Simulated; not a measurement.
Here is a job for the program.
Input:
```yaml
crystal:
  periodic: [false, false, false]
  atoms:
    - {symbol: C, position_ang: [0.03831317, 0.37748676, -0.00198934]}
    - {symbol: C, position_ang: [1.23935301, -0.08688495, -0.03729312]}
    - {symbol: F, position_ang: [-1.07331666, -0.38169762, 0.03330233]}
    - {symbol: H, position_ang: [-0.24782299, 1.43729641, 0.00433304]}
    - {symbol: H, position_ang: [2.24167587, 0.25437132, -0.06835927]}
basis:
  gaussian:
    orbitals: 3-21G.json
hamiltonian:
  xc: b3lyp
magnetization: {spin_polarized: true, initial_magnetization: 1}
```
The basis file holds 3-21G in the JSON format of the Basis Set Exchange.

Question: What number of basis functions does the program with B3LYP/3-21G give?

Answer: 31

Question: Predict the <S^2> from B3LYP/3-21G.

Answer: 0.760

Question: Estimate the total energy that B3LYP/3-21G returns for this input.

Answer: -176.1606 Eh
